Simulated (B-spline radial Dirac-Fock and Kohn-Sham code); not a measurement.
**Cross section and asymmetry of the 6p1/2 subshell of Rf²⁺**

System: the Rf²⁺ ion in the configuration [Rn] 5f14 7s2 (predicted ground configuration). The computed 6p1/2 threshold is 75.19 eV; without correlation, outer thresholds are uncertain by 1 to 2 eV.

These are calculated numbers from a radial finite-basis atomic code; the model is independent-particle photoionisation in a Dirac-Hartree-Slater potential with a Latter tail, all multipoles, thresholds from Dirac-Fock ΔSCF. Interchannel coupling and autoionising resonances are not included, so magnitudes near threshold are approximate.

Q: How do σ and β run from threshold to 400 eV kinetic energy?

A: The cross section shows no minimum in this range. It is largest at the lowest energy, 2.06 Mb. β ranges from 0.14 (at 400.0 eV) to 1.91.

| kinetic energy (eV) | σ (Mb) | β |
| --- | --- | --- |
| 1.5 | 2.06 | 1.79 |
| 1.9 | 2.03 | 1.80 |
| 2.3 | 1.99 | 1.82 |
| 2.9 | 1.95 | 1.84 |
| 3.7 | 1.90 | 1.85 |
| 4.6 | 1.83 | 1.87 |
| 5.7 | 1.76 | 1.88 |
| 7.2 | 1.67 | 1.89 |
| 9.0 | 1.57 | 1.90 |
| 11.2 | 1.45 | 1.91 |
| 14.0 | 1.32 | 1.91 |
| 17.5 | 1.18 | 1.91 |
| 21.9 | 1.03 | 1.90 |
| 27.4 | 0.873 | 1.88 |
| 34.2 | 0.717 | 1.85 |
| 42.8 | 0.570 | 1.81 |
| 53.5 | 0.439 | 1.76 |
| 66.9 | 0.326 | 1.69 |
| 83.7 | 0.234 | 1.60 |
| 104.7 | 0.163 | 1.48 |
| 130.9 | 0.109 | 1.32 |
| 163.6 | 0.0710 | 1.13 |
| 204.6 | 0.0450 | 0.90 |
| 255.8 | 0.0280 | 0.64 |
| 319.9 | 0.0174 | 0.37 |
| 400.0 | 0.0110 | 0.14 |

Run: 12 s of CPU time on 1 thread of Neoverse-N1 (shared host), peak memory 0.48 GiB.
